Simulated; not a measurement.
Results of a calculation; reference values are marked as such.
Species: Am+. Configuration: [Rn] 5f(5/2: 6, 7/2: 0) 6d(3/2: 1, 5/2: 0) 7s1 (not the ground configuration).

Code: a radial shooting solver on a logarithmic mesh with Libxc functionals. Model: Dirac Kohn-Sham, relativistic LDA (MacDonald-Vosko exchange, VWN5 correlation), spin-unpolarised, spherical densities, finite nucleus; Fermi nuclear charge, rms radius 5.9048 fm.

Energy parts (hartree):
part                       energy
total                 -30404.7712
kinetic                37654.9824
electron-nucleus      -78919.3688
Hartree                11275.3229
exchange-correlation    -415.7078

Orbitals (lengths in bohr, moments of r in powers of bohr):
orbital  occ.  eigenvalue (hartree)      <r^2>      <r>  small-component weight
1s1/2       2             -4560.096  0.0002416  0.01309                1.36e-01
2s1/2       2             -863.2503   0.003536  0.05406                3.23e-02
2p1/2       2             -834.6409   0.002416  0.04356                3.25e-02
2p3/2       4             -672.1797   0.003574  0.05415                2.72e-02
3s1/2       2             -220.5864    0.02286   0.1408                1.12e-02
3p1/2       2             -207.2975    0.02043   0.1319                1.11e-02
3p3/2       4             -169.4967    0.02649   0.1509                9.55e-03
3d3/2       4             -148.2850    0.01976   0.1298                9.46e-03
3d5/2       6             -140.7011    0.02137   0.1353                9.07e-03
4s1/2       2             -57.46882     0.1052   0.3050                4.11e-03
4p1/2       2             -51.36593     0.1043   0.3025                4.01e-03
4p3/2       4             -41.33293     0.1311   0.3397                3.40e-03
4d3/2       4             -31.56281     0.1291   0.3347                3.19e-03
4d5/2       6             -29.72503     0.1375   0.3457                3.04e-03
4f5/2       6             -16.79879     0.1283   0.3315                2.71e-03
4f7/2       8             -16.30431     0.1323   0.3368                2.65e-03
5s1/2       2             -13.19628     0.4416   0.6283                1.37e-03
5p1/2       2             -10.75065     0.4754   0.6504                1.27e-03
5p3/2       4              -8.26388     0.5983   0.7300                1.05e-03
5d3/2       4              -4.65855     0.7424   0.8084                8.53e-04
5d5/2       6              -4.28524     0.7946   0.8363                8.04e-04
5f5/2       6              -0.46747      1.976    1.265                3.88e-04
5f7/2       0              -0.42186      2.122    1.307                3.69e-04
6s1/2       2              -2.18444      2.136    1.382                3.35e-04
6p1/2       2              -1.46352      2.672    1.541                2.68e-04
6p3/2       4              -1.06043      3.617    1.791                1.98e-04
6d3/2       1              -0.30899      8.998    2.775                7.84e-05
6d5/2       0              -0.28468      10.03    2.930                6.94e-05
7s1/2       1              -0.36328      14.43    3.591                4.78e-05

The highest occupied level is 6d3/2 at -8.408 eV. The configuration is held as typed, so some empty levels lie below it. The electron density at the nucleus is 7.738e+06 e/bohr^3. Summed over all electrons, <r^2> = 75.87 bohr^2, which gives a Langevin (diamagnetic) susceptibility term of -60.1 x 10^-6 cm^3/mol.

Run time: the calculation behind this took 0.23 s of wall time on one thread (processor not recorded).
